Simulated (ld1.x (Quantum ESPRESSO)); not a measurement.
iron TM: all-electron and pseudo phase curves

```json
{
  "Element": "iron (Fe)",
  "Generator": "ld1.x (Quantum ESPRESSO) 7.5",
  "Type": "norm-conserving Troullier–Martins (Kleinman–Bylander form)",
  "Functional": "Wu–Cohen",
  "Relativity": "scalar-relativistic",
  "Frozen core": "[Ar]",
  "Valence charge": "8",
  "Reference configuration": "3d6 4s1.75 4p0.25",
  "Partial waves": "4s (bound): rc 1.65 bohr; 4p (bound): rc 2.10 bohr; 3d (bound): rc 1.10 bohr",
  "Local potential": "all-electron potential smoothed inside 0.85 bohr (lloc = -1)",
  "Core correction": "Bessel-smoothed model core inside 1.10 bohr"
}
```

The phase is arctan(r·u′/u) with u = r·R(r), unwrapped; energies in Ry, scanned from -3 to 5 Ry. A pole is an energy at which the radial function vanishes at the test radius. The pseudo phase is shifted by a multiple of π to meet the all-electron one at the reference energy, and phase errors are pseudo minus all-electron; the curves can meet again beyond the range given. Levels narrower than the energy grid can be missing from the lists of poles.

```json
{"channel": "s", "radius (bohr)": "2.31", "reference energy (Ry)": "-0.41", "poles, all-electron": "2.60", "poles, pseudo": "1.96", "unbroken range about the reference energy with phases within 0.05 rad": "below 1.7", "phase error 1 Ry above the reference energy (rad)": "-0.021"}
{"channel": "p", "radius (bohr)": "2.31", "reference energy (Ry)": "-0.11", "poles, all-electron": "3.75", "poles, pseudo": "3.27", "unbroken range about the reference energy with phases within 0.05 rad": "below 3.7", "phase error 1 Ry above the reference energy (rad)": "-0.026"}
{"channel": "d", "radius (bohr)": "2.31", "reference energy (Ry)": "-0.59", "poles, all-electron": "-0.36", "poles, pseudo": "-0.36", "unbroken range about the reference energy with phases within 0.05 rad": "the whole range", "phase error 1 Ry above the reference energy (rad)": "+0.001"}
```

Note: ghost states, extra bound levels that the all-electron valence spectrum of the same l lacks: s at -168.5 eV, p at -51.4 eV. A true bound ghost makes a file unfit for plane-wave use.

Phases in the d channel:

| E (Ry) | all-electron | pseudo |
| --- | --- | --- |
| -3.00 | 1.324 | 1.324 |
| -2.76 | 1.313 | 1.313 |
| -2.52 | 1.300 | 1.300 |
| -2.28 | 1.284 | 1.284 |
| -2.04 | 1.265 | 1.265 |
| -1.80 | 1.240 | 1.240 |
| -1.56 | 1.204 | 1.204 |
| -1.32 | 1.149 | 1.149 |
| -1.08 | 1.039 | 1.039 |
| -0.84 | 0.678 | 0.679 |
| -0.60 | -1.000 | -1.000 |
| -0.36 | -1.576 | -1.576 |
| -0.12 | -1.724 | -1.724 |
| 0.12 | -1.804 | -1.803 |
| 0.36 | -1.865 | -1.864 |
| 0.60 | -1.923 | -1.922 |
| 0.84 | -1.988 | -1.986 |
| 1.08 | -2.066 | -2.064 |
| 1.32 | -2.170 | -2.166 |
| 1.56 | -2.317 | -2.311 |
| 1.80 | -2.539 | -2.528 |
| 2.04 | -2.874 | -2.855 |
| 2.28 | -3.308 | -3.283 |
| 2.52 | -3.718 | -3.695 |
| 2.76 | -4.011 | -3.994 |
| 3.00 | -4.202 | -4.189 |
| 3.24 | -4.329 | -4.319 |
| 3.48 | -4.418 | -4.410 |
| 3.72 | -4.483 | -4.476 |
| 3.96 | -4.533 | -4.527 |
| 4.20 | -4.573 | -4.567 |
| 4.44 | -4.606 | -4.600 |
| 4.68 | -4.633 | -4.628 |
| 4.92 | -4.657 | -4.652 |

Timing: the calculation behind this took 1.2 s on one thread (processor not recorded).
